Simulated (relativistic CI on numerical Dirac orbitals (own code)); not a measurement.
# Slater and spin-orbit integrals, Cm37+

These numbers are calculated, not measured: Dirac-Coulomb-Breit CI, orbitals from a KLI potential per configuration, QED by a radiative potential, unscaled Slater integrals (own radial code, finite nucleus).

Slater integrals F^k, G^k are unscaled and averaged over j, outside the closed core [Ar] 3d10; ζ comes from projecting the Hamiltonian with its Breit term on Σ l·s of the shell.

- 4s2.4p6.4d10.4f13: ζ(4f) = 34650 cm⁻¹; <r>(4f) = 0.3097, <r^2>(4f) = 0.1102 (bohr units).
- 4s2.4p6.4d10.4f12.5s: F^2(4f,4f) = 340150, F^4(4f,4f) = 221550, F^6(4f,4f) = 161950, ζ(4f) = 35215, G^3(4f,5s) = 48337 cm⁻¹; <r>(4f) = 0.3078, <r^2>(4f) = 0.1088, <r>(5s) = 0.5501, <r^2>(5s) = 0.3375 (bohr units).
- 4s2.4p6.4d9.4f14: ζ(4d) = 181450 cm⁻¹; <r>(4d) = 0.3244, <r^2>(4d) = 0.1207 (bohr units).

Averages of the first 10 configurations, taken without configuration mixing, which lowers the lowest level and can move excited configurations by several eV; other configurations of the list can lie among them:

```tsv
Configuration	Parity	States	Average energy above the lowest level (eV)
4s2.4p6.4d10.4f13	odd	14	6.5
4s2.4p6.4d10.4f12.5s	even	182	240.9
4s2.4p6.4d9.4f14	even	10	413.5
4s2.4p6.4d10.4f11.5s2	odd	364	489.1
4s2.4p6.4d10.4f12.5p	odd	546	388.0
4s2.4p6.4d10.4f11.5s.5p	even	4368	632.4
4s2.4p5.4d10.4f14	odd	6	835.5
4s2.4p6.4d10.4f12.5d	even	910	555.2
4s2.4p6.4d10.4f11.5p2	odd	5460	783.6
4s2.4p6.4d10.4f11.5s.5d	odd	7280	802.9
```

Run time: the calculation behind this took 1.4 s on one thread (processor not recorded).
